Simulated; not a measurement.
SiMe2(OiPr)2 (C₈H₂₀O₂Si). The state is a triplet with charge 0. Geometry r2SCAN-D4/def2-SVP, that of the neutral singlet.

```xyz
31

Si   -1.049    0.063    0.132
C    -2.008    1.399    1.013
H    -2.990    1.534    0.531
H    -1.480    2.365    0.963
H    -2.188    1.158    2.073
C    -1.913   -1.590    0.246
H    -2.875   -1.563   -0.292
H    -2.117   -1.875    1.291
H    -1.298   -2.384   -0.206
O     0.514   -0.059    0.721
C     1.009    0.301    2.003
C     2.517    0.446    1.889
C     0.604   -0.737    3.041
H     0.581    1.283    2.298
H     2.965   -0.516    1.591
H     2.960    0.759    2.847
H     2.772    1.193    1.123
H    -0.492   -0.803    3.130
H     0.983   -1.730    2.747
H     1.009   -0.487    4.034
O    -0.911    0.512   -1.464
C     0.233    0.387   -2.305
C    -0.095    1.082   -3.615
C     0.612   -1.076   -2.497
H     1.085    0.905   -1.821
H    -0.941    0.577   -4.108
H     0.770    1.068   -4.297
H    -0.382    2.128   -3.431
H     0.892   -1.531   -1.535
H    -0.237   -1.636   -2.923
H     1.470   -1.173   -3.181
```

Single mean-field runs in def2-TZVP are fitted with def2-universal-jkfit. At PBE0-D4/def2-TZVP a singlet of charge 0 lies 7.20 eV below the triplet at the same geometry.

Question: Estimate the α-spin orbital energies around the gap (eV) with PBE-D4/def2-TZVP, r2SCAN-D4/def2-TZVP, PBE0-D4/def2-TZVP.

Answer: 
```csv
orbital,PBE-D4/def2-TZVP,r2SCAN-D4/def2-TZVP,PBE0-D4/def2-TZVP
HOMO−5,-8.54,-8.90,-10.02
HOMO−4,-8.10,-8.46,-9.58
HOMO−3,-7.80,-8.15,-9.36
HOMO−2,-7.69,-8.06,-9.24
HOMO−1,-7.50,-7.89,-9.03
HOMO,-0.48,-0.33,-0.65
LUMO,0.13,0.37,0.83
LUMO+1,0.24,0.50,0.92
LUMO+2,0.27,0.61,1.11
LUMO+3,0.72,1.04,1.48
LUMO+4,0.74,1.06,1.60
LUMO+5,1.08,1.45,1.90
β HOMO,-7.27,-7.48,-8.34
β LUMO,-6.97,-7.11,-6.70
```

Wall times with 31 atoms in the input: PBE0-D4/def2-TZVP single point, 7.5 s; r2SCAN-D4/def2-TZVP single point, 9.5 s; PBE-D4/def2-TZVP single point, 10 s. They ran on one NVIDIA H100 GPU, with 2 threads of AMD EPYC 7R13. Launch command: `dft run in.yaml --threads 2 --pin off --events-out ev --progress --plain --max-ram 32768MiB --backend cuda --devices 0, --max-vram 18GiB`. This isn't a like-for-like benchmark. The hosts and some GPUs were shared, so the times are rough. The program was a development build.
